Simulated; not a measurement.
Results of a calculation; reference values are marked as such.
I III, 51 electrons, occupied as [Kr] 4d9.75 5s2 5p3 6s0.25 (fractional occupations, a model configuration). Level of theory: Dirac Kohn-Sham, exchange-only LDA, spin-unpolarised, spherical densities, point nucleus; open shells fill j = l - 1/2 first (a radial shooting solver on a logarithmic mesh with Libxc functionals).

Normalised radial functions P(r) = r R(r) (large component), r in bohr:

r,4p3/2,4d3/2,6s1/2
0.002358,0.0045,0.0001,0.0223
0.00372,0.0105,0.0002,0.0313
0.005869,0.0243,0.0005,0.0418
0.00926,0.0542,0.0018,0.0512
0.01461,0.1148,0.0058,0.0528
0.02305,0.2230,0.0187,0.0360
0.03637,0.3746,0.0562,-0.0089
0.05738,0.4845,0.1514,-0.0684
0.09053,0.3350,0.3410,-0.0806
0.144,-0.2413,0.5787,0.0222
0.2272,-0.7260,0.5664,0.1285
0.3584,-0.1448,-0.0400,-0.0026
0.5655,1.0595,-0.9152,-0.1914
0.8922,1.1420,-1.1028,0.0355
1.408,0.3983,-0.5728,0.3143
2.221,0.0427,-0.1288,-0.0166
3.504,0.0009,-0.0093,-0.5290
5.529,0.0000,-0.0001,-0.4218
8.723,0.0000,0.0000,-0.0849
13.76,0.0000,0.0000,-0.0028

4p3/2: eigenvalue -145.30 eV, 2 radial nodes at r = 0.122, 0.378 bohr, <r> = 0.800 bohr, 90 % of the charge inside 1.17 bohr. 4d3/2: eigenvalue -72.539 eV, 1 radial node at r = 0.351 bohr, <r> = 0.909 bohr, 90 % of the charge inside 1.39 bohr. 6s1/2: eigenvalue -10.940 eV, 5 radial nodes at r = 0.0338, 0.134, 0.357, 0.856, 2.19 bohr, <r> = 4.39 bohr, 90 % of the charge inside 6.24 bohr.

The calculation behind this took 0.13 s of wall time on one thread of Arm Neoverse V2. The host was shared, so the time is rough.
